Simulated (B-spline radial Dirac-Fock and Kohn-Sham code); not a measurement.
## How the levels of radon move as electrons are removed

Level of theory: relaxed Dirac-Fock hole states (ΔSCF) with Breit and QED corrections and a finite nucleus; a B-spline atomic structure program. Each ion is free and in its tabulated ground configuration. No correlation.

Reference: Rn¹⁰⁺, [Xe] 4f14 5d8, with 3p3/2 3702.5 eV, 4p3/2 961.2 eV, 5s 372.7 eV, 5p1/2 317.5 eV, 5p3/2 283.3 eV, Kα1 (K-L3) 83781.7 eV, Kβ1 (K-M3) 94857.9 eV, Lℓ (L3-M1) 10129.9 eV. Shifts from it, in eV (a dash: the subshell is empty, belongs to an open shell averaged over j, or its hole state is left out as unreliable):

```
  ion  configuration   3p3/2   4p3/2      5s   5p1/2   5p3/2    Kα1    Kβ1     Lℓ
Rn¹¹⁺  [Xe] 4f14 5d7   +26.7   +26.0   +23.6   +22.9   +22.3  -0.05  +0.53  +0.55
Rn¹²⁺  [Xe] 4f14 5d6   +54.3   +52.7   +47.7   +46.3   +45.1  -0.09  +1.15  +1.17
Rn¹³⁺  [Xe] 4f14 5d5   +82.6   +80.1   +72.3   +70.2   +68.3  -0.12  +1.84  +1.86
Rn¹⁴⁺  [Xe] 4f14 5d4  +111.8  +108.2   +97.4   +94.6   +92.0  -0.14  +2.62  +2.62
Rn¹⁵⁺  [Xe] 4f14 5d3  +141.6  +136.9  +122.9  +119.5  +116.1  -0.15  +3.49  +3.45
Rn¹⁶⁺  [Xe] 4f14 5d2  +172.3  +166.3  +148.9  +144.8  +140.7  -0.15  +4.45  +4.35
Rn¹⁷⁺  [Xe] 4f14 5d1  +203.6  +196.4  +175.4  +170.5  +165.7  -0.13  +5.50  +5.33
Rn¹⁸⁺      [Xe] 4f14  +235.7  +227.0  +202.3  +196.6  +191.0  -0.10  +6.65  +6.38
```

Over this range M3 (3p3/2) moves by +235.7 eV and Kα1 by -0.1 eV: a line is a difference of two levels that shift in the same direction.

Values without a named source are computed, but for edge energies of neutral atoms, which are taken from tables.
